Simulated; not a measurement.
Reactions of C$_{2}$H$_{6}$FISi (`C[Si](C)(F)I`).

Computed with an electronic-structure code on PBE0-D4/def2-TZVP structures; ΔE is electronic, products minus reactants. CCSD(T)/CBS is the MP2 limit (def2-TZVPP, def2-QZVPP) plus CCSD(T) − MP2 in def2-TZVPP, frozen cores. This one scheme is used for every species. Functionals use def2-TZVPP. Elements past krypton have def2 core potentials. For I, Sn, Ti outer-core shells are correlated without core-valence functions, which leaves a few kJ/mol of doubt a bond. Scalar relativity is left out up to krypton. One conformer a species, not always the lowest.

| reaction | B2PLYP (kcal/mol) | CCSD/CBS(def2) (kcal/mol) | HF/CBS(def2) (kcal/mol) |
| --- | --- | --- | --- |
| `C[Si](C)(F)I` + `B[CH2][SnH2][F]` → `C[Si](F)(F)I` + `B[CH2][SnH2][CH3]` | -15.7 | -16.5 | -14.9 |
| `C[Si](C)(F)I` + `FBO[SiH2][SiH3]` → `C[Si](F)(F)I` + `CBO[SiH2][SiH3]` | 3.3 | 2.8 | 2.8 |
| `C[Si](C)(F)I` + BH₃ → `B[Si](C)(C)F` + HI | 29.2 | 29.9 | 30.7 |
| `C[Si](C)(F)I` + `[CH3][Ti]([OH])([OH])[OH]` → `C[Si](C)(C)F` + `[OH][Ti]([OH])([OH])[I]` | -23.6 | -17.6 | -20.6 |
| `C[Si](C)(F)I` + `CO[SiH2]OC` → `C[SiH](C)I` + `CO[SiH](F)OC` | -4.4 | -4.9 | -6.1 |
| `C[Si](C)(F)I` + `CO[SiH](C#N)OC` → `C[Si](C)(F)C#N` + `CO[SiH](I)OC` | -2.5 | -2.4 | -1.3 |
| `C[Si](C)(F)I` + `C=C[SiH2]N` → `C[Si](C)(N)F` + `C=C[SiH2]I` | -4.2 | -4.2 | -4.7 |
| `C[Si](C)(F)I` + `O[SiH](F)[AlH2]` → `C[Si](C)(F)[AlH2]` + `O[SiH](F)I` | 2.8 | 3.2 | 3.1 |

(1) Give the CCSD(T)/CBS values in the same order. (An estimate is asked.)

Largest T1 diagnostic: 0.023, for `[CH3][Ti]([OH])([OH])[OH]`.

Answers

(1) The program gave: -16.5, 3.0, 30.2, -19.6, -4.6, -2.6, -4.1, 3.1 kcal/mol.

Wall times of runs on species here (2 to 14 atoms): PBE0-D4/def2-TZVPP single point (24 runs), 0.35 to 6.5 s each on 2 to 4 threads, plus one NVIDIA H100 GPU for 4 of the runs; PBE0-D4/def2-TZVP vibrational analysis (16 runs), 3.5 s to 5.3 min each on 2 to 4 threads, plus one NVIDIA H100 GPU for one of the runs. They ran on various AMD EPYC, Arm Neoverse and Intel Xeon processors (where recorded). Some hosts and some GPUs were shared, so the times are rough. The program was a development build.
